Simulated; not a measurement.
All-electron atom: Hg35+ in [Kr] 4d9. Method: scalar-relativistic Kohn-Sham, SCAN, spin-polarised, spherical densities, finite nucleus; open shells are filled with parallel spins first (spin-orbit coupling, left out, can overturn this in heavy ions); meta-GGA in the generalised Kohn-Sham scheme; Fermi nuclear charge, rms radius 5.4648 fm; computed with a radial shooting solver on a logarithmic mesh with Libxc functionals.

X-ray form factor f0, the Fourier transform of the density (f0(0) = 45):

| sin(theta)/lambda (1/angstrom) | f0 (electrons) |
|---|---|
| 0.05 | 44.934 |
| 0.1 | 44.737 |
| 0.15 | 44.413 |
| 0.2 | 43.964 |
| 0.25 | 43.398 |
| 0.3 | 42.723 |
| 0.4 | 41.080 |
| 0.5 | 39.119 |
| 0.6 | 36.934 |
| 0.8 | 32.272 |
| 1 | 27.770 |
| 1.25 | 23.026 |
| 1.5 | 19.513 |
| 2 | 15.278 |

Time and hardware: the run behind this took 0.18 s (wall time) on one thread (processor not recorded).
